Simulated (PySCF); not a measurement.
Ranking problems on computed properties.

All species are isolated and taken at one optimised geometry, non-relativistic unless stated; the electronic structure was computed with PySCF and density fitting.

The conformers computed, where there is a choice (atom-mapped SMILES and torsion angles):
- `[SiH3:1][CH2:2][c:3]1[o:4][cH:5][c:6]2[cH:7][cH:8][cH:9][cH:10][c:11]12`: Si1–C2–C3–O4 -90°
- `[CH2:1]=[C:2]([CH3:3])[SiH2:4][C@@H:5]([F:6])[CH2:7][SiH3:8]`: C1–C2–Si4–C5 -108°, C2–Si4–C5–F6 -74°, Si4–C5–C7–Si8 72°
- `[CH3:1][C@@H:2]([F:3])/[CH:4]=[CH:5]\[CH:6]([SiH3:7])[SiH3:8]`: C1–C2–C4–C5 89°, C4–C5–C6–Si7 -122°
- `[O:1]=[CH:2][c:3]1[cH:4][cH:5][c:6]([F:7])[cH:8][cH:9]1`: O1–C2–C3–C4 0°
- `[CH3:1][CH2:2][Si@:3]1([SiH3:4])[SiH2:5][SiH2:6][S:7]1`: C1–C2–Si3–Si4 68°
- `[CH2:1]=[CH:2][Si@@H:3]([SiH3:4])[S:5][SiH2:6][SiH3:7]`: C1–C2–Si3–Si4 -97°, C2–Si3–S5–Si6 65°, Si3–S5–Si6–Si7 74°
- `[CH3:1][S:2][CH2:3][SiH:4]1[SiH2:5][SiH2:6][SiH2:7]1`: C1–S2–C3–Si4 65°, S2–C3–Si4–Si5 169°
- `[CH3:1][O:2][C@@H:3]([CH3:4])[C@H:5]([F:6])[C:7](=[O:8])[Cl:9]`: C1–O2–C3–C4 159°, O2–C3–C5–F6 79°, C3–C5–C7–O8 -74°
- `[CH2:1]=[CH:2][Si:3]([SiH3:4])([SiH3:5])[S:6][SiH3:7]`: C1–C2–Si3–Si4 115°, C2–Si3–S6–Si7 179°

(1) Rank by dipole moment, highest first (PBE0/pcSseg-1 at GFN2-xTB geometries).
A. `Clc1cccs1`
B. `c1c(ccc(c1)F)C=O`
C. `C[C@@H](F)/C=C\C([SiH3])[SiH3]`
D. `C=C(C)[SiH2][C@@H](F)C[SiH3]`
E. `c1cc2coc(c2cc1)C[SiH3]`

(2) Rank by HOMO energy, highest first (PBE0/pcSseg-1 at GFN2-xTB geometries).
A. `C=C[Si@@H]([SiH3])S[SiH2][SiH3]`
B. `[SiH2]1S[Si@](CC)([SiH2]1)[SiH3]`
C. `CSC[SiH]1[SiH2][SiH2][SiH2]1`
D. `C=C(C)[SiH2][C@@H](F)C[SiH3]`

(3) By how much do the two ends of that ranking differ?

(4) Rank by smallest rotational constant, highest first (GFN2-xTB).
A. `C=C[Si]([SiH3])([SiH3])S[SiH3]`
B. `CO[C@@H](C)[C@H](F)C(=O)Cl`
C. `C=C[Si@@H]([SiH3])S[SiH2][SiH3]`
D. `C[C@@H](F)/C=C\C([SiH3])[SiH3]`
E. `Clc1cccs1`
F. `Clc1ccsc1`
G. `O=Cc1ccc(F)cc1`
H. `C=C(C)[SiH2][C@@H](F)C[SiH3]`

(5) By how much do the two ends of that ranking differ?

(6) Rank by HOMO–LUMO gap, highest first (PBE0/pcSseg-1 at GFN2-xTB geometries).
A. `[SiH3]CC1=C2C=CC=CC2=CO1`
B. `C=C[Si]([SiH3])([SiH3])S[SiH3]`
C. `O=Cc1ccc(F)cc1`
D. `CSC[SiH]1[SiH2][SiH2][SiH2]1`
E. `C=C(C)[SiH2][C@@H](F)C[SiH3]`
F. `Clc1ccsc1`
G. `C([SiH3])([SiH3])/C=C\[C@@H](C)F`

(7) Give the two extremes of that set in kcal/mol.

Results:

(1) B (2.26 D), C (1.78 D), A (1.62 D), D (1.17 D), E (0.45 D).

(2) C (-6.22 eV), B (-6.92 eV), A (-7.16 eV), D (-7.56 eV).

(3) By 1.34 eV, between `CSC[SiH]1[SiH2][SiH2][SiH2]1` and `C=C(C)[SiH2][C@@H](F)C[SiH3]`.

(4) E (1.394 GHz), F (1.250 GHz), B (0.971 GHz), G (0.825 GHz), H (0.748 GHz), A (0.695 GHz), D (0.582 GHz), C (0.462 GHz).

(5) By 0.932 GHz, between `Clc1cccs1` and `C=C[Si@@H]([SiH3])S[SiH2][SiH3]`.

(6) E (7.29 eV), G (6.92 eV), F (6.29 eV), B (6.12 eV), C (5.74 eV), D (4.55 eV), A (4.20 eV).

(7) `[SiH3]Cc1occ2ccccc12`: 97 kcal/mol; `C=C(C)[SiH2][C@@H](F)C[SiH3]`: 168 kcal/mol.

Run times: 11 timed runs behind this (PBE0/pcSseg-1 NMR shielding; inputs of 9 to 21 atoms) took 13 s to 1.7 min of wall time each (median 73 s), on one thread of Arm Neoverse N1 or Intel Xeon at 2.5 GHz (where recorded). Some hosts were shared, so the times are rough.
